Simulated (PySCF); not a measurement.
## Rn+: excitation energy

Rn+ [Xe] 4f14 5d10 6s2 6p5 (2P) → Rn+ [Xe] 4f14 5d10 6s1 6p6 (2S), as a difference of total energies. All numbers are calculated (PySCF 2.14, scalar relativity through the core potential, in def2-QZVPPD with the def2 core potential (60 electrons) (8s7p5d4f1g, 91 functions)). Correlated levels: valence: 5s2 5p6 5d10 frozen. The calculations carry no spin-orbit coupling.

```json
{"method": "UHF", "excitation energy (eV)": "17.209"}
{"method": "MP2 (valence)", "excitation energy (eV)": "15.303"}
{"method": "SCS-MP2 (valence)", "excitation energy (eV)": "15.058"}
{"method": "CCSD (valence)", "excitation energy (eV)": "12.935"}
{"method": "CCSD(T) (valence)", "excitation energy (eV)": "10.879"}
```

Question: How much does correlation contribute at CCSD(T) (valence)?

Answer: 10.879 − (17.209) = -6.330 eV, measured against UHF.

The coupled-cluster amplitudes are large for the upper state (T1 above 0.03 or a double amplitude above 0.15), so a single reference is strained.
